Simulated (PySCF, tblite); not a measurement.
Isomers of C6H7F2NSi, one GFN2-xTB conformer each. Single-point energies are computed at PBE0/pcSseg-1 (PySCF, gas phase, no added dispersion term), electronic only.

**Question.** Rank them by PBE0/pcSseg-1 energy, lowest first (kcal/mol).
A. `[N:1]#[C:2][C@@:3]12[CH2:4][C@@H:5]1[C@@:6]2([SiH3:7])[CH:8]([F:9])[F:10]` with C5–C6–C8–F9 152°
B. `[CH2:1]=[C:2]1[CH2:3][C@@:4]([C:5]#[N:6])([CH:7]([F:8])[F:9])[SiH2:10]1` with C3–C4–C7–F8 52°
C. `[CH:1]#[C:2][CH2:3][Si@:4]([CH3:5])([C:6]#[N:7])[CH:8]([F:9])[F:10]` with C2–C3–Si4–C5 55°, C3–Si4–C8–F9 -170°

**Answer.** B (0.0), C (1.7), A (25.4).

As drawn, the lowest has a four-membered ring and a C=C bond outside aromatic rings, which the highest lacks; the highest has a three-membered ring and a quaternary carbon, which the lowest lacks. Neighbours under 2.5 kcal/mol apart (C=C1C[C@@](C#N)(C(F)F)[SiH2]1 and C#CC[Si@](C)(C#N)C(F)F) can change places with a better method, another conformer or zero-point energy. GFN2-xTB itself gives, in the same order: 0.0, 39.7, 14.1. Both levels put the same isomer lowest; measured from each level's own lowest isomer, the values differ by up to 38.0 kcal/mol (C#CC[Si@](C)(C#N)C(F)F: 39.7 against 1.7).

**Question.** Which frontier levels, dipoles and rotational constants go with these structures?

**Answer.** 
```tsv
SMILES	HOMO (eV, PBE0/pcSseg-1)	LUMO (eV)	dipole (D)	A, B, C (MHz)
C=C1C[C@@](C#N)(C(F)F)[SiH2]1	-8.14	-1.17	4.04	1517, 990.1, 791.0
C#CC[Si@](C)(C#N)C(F)F	-7.99	-0.64	2.99	1433, 775.8, 627.1
N#C[C@@]12C[C@@H]1[C@@]2([SiH3])C(F)F	-7.72	-0.29	5.66	1377, 1116, 808.1
```

**Question.** What happens when harmonic zero-point energies from GFN2-xTB frequencies are added?

**Answer.** 
```tsv
SMILES	ZPE (kcal/mol)	electronic (kcal/mol)	with ZPE (kcal/mol)
C=C1C[C@@](C#N)(C(F)F)[SiH2]1	70.4	0.0	0.0
C#CC[Si@](C)(C#N)C(F)F	70.3	1.7	1.7
N#C[C@@]12C[C@@H]1[C@@]2([SiH3])C(F)F	68.9	25.4	23.9
```

The zero-point energies span 1.5 kcal/mol. The order is unchanged.

Wall time of the runs with 17 atoms in the input: PBE0/pcSseg-1 NMR shielding in PySCF (3 runs), 77 to 94 s each. They ran on one thread of Arm Neoverse N1. The hosts were shared, so the times are rough.
